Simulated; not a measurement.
Values are calculated unless marked as measured or tabulated.
All-electron atom: the titanium ion Ti3+ in [Ne] 3s2 3p5.75 3d1 4d0.25 (fractional occupations, a model configuration). Level of theory: Dirac Kohn-Sham, PBE, spin-unpolarised, spherical densities, point nucleus; open shells fill j = l - 1/2 first (a radial shooting solver on a logarithmic mesh with Libxc functionals).

Normalised radial functions P(r) = r R(r) (large component), r in bohr:

r           3s1/2    3p3/2   3d5/2
0.005153   0.1066   0.0031  0.0000
0.006818   0.1352   0.0053  0.0000
0.00895    0.1683   0.0089  0.0000
0.01175    0.2061   0.0148  0.0001
0.01542    0.2468   0.0245  0.0002
0.02024    0.2865   0.0400  0.0005
0.02657    0.3183   0.0642  0.0011
0.03515    0.3310   0.1022  0.0025
0.04614    0.3087   0.1561  0.0052
0.06056    0.2348   0.2300  0.0108
0.07949    0.0960   0.3229  0.0215
0.1043    -0.1059   0.4252  0.0416
0.1369    -0.3399   0.5127  0.0775
0.1812    -0.5387   0.5430  0.1397
0.2378    -0.5843   0.4595  0.2336
0.3122    -0.3914   0.2225  0.3651
0.4098     0.0469  -0.1599  0.5276
0.5379     0.5971  -0.6004  0.6973
0.706      1.0215  -0.9475  0.8347
0.9267     1.1139  -1.0531  0.8863
1.226      0.8581  -0.8765  0.8152
1.609      0.4764  -0.5524  0.6402
2.112      0.1831  -0.2551  0.4180
2.773      0.0451  -0.0808  0.2154
3.64       0.0063  -0.0157  0.0804
4.777      0.0004  -0.0016  0.0196
6.321      0.0000  -0.0001  0.0025
8.297      0.0000  0.0000  0.0002
10.89      0.0000  0.0000  0.0000

3s1/2: eigenvalue -97.823 eV, 2 radial nodes at r = 0.0913, 0.400 bohr, <r> = 0.988 bohr, 90 % of the charge inside 1.47 bohr. 3p3/2: eigenvalue -73.379 eV, 1 radial node at r = 0.369 bohr, <r> = 1.05 bohr, 90 % of the charge inside 1.61 bohr. 3d5/2 (empty): eigenvalue -37.113 eV, 0 radial nodes, <r> = 1.24 bohr, 90 % of the charge inside 2.03 bohr.

The calculation behind this took 0.11 s of wall time on one thread (processor not recorded).
